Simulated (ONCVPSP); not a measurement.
# Building the ONCV potential for U (Z = 92) (LDA (Perdew-Wang 92), scalar-relativistic).

U (Z = 92), optimised norm-conserving Vanderbilt (ONCV), made with ONCVPSP 4.0.1 (LDA (Perdew-Wang 92), scalar-relativistic). Core [Xe] 4f14, reference 5d10 5f4 6s2 6p6 7s2. Waves: 6s+7s: rc 2.80 bohr, ncon 3, nbas 6, qcut 3.4 1/bohr, 2 projectors; 6p: rc 0.80 bohr, ncon 3, nbas 7, qcut 9.7 1/bohr, 3 projectors, debl 3.1 Ha; 5d: rc 0.95 bohr, ncon 4, nbas 7, qcut 9.7 1/bohr, 2 projectors, debl 2.8 Ha; 5f: rc 1.55 bohr, ncon 4, nbas 9, qcut 9.1 1/bohr, 3 projectors, debl 2.8 Ha. Local part: polynomial inside 0.60 bohr (lpopt 2, dvloc0 0 Ha). Core correction: Teter function, fcfact 5.75, rcfact 1.15.

Task: Is a potential produced?

Result: No. ONCVPSP 4.0.1 stopped with "oncvpsp: lschvkbb ERROR 2 1 100": the bound-state solver with the separable projectors failed. The 6p radius of 0.80 bohr lies inside the outermost node of the all-electron wave at 0.89 bohr.

The ONCVPSP run behind this lasted 3.9 s of wall time on one thread (processor not recorded).
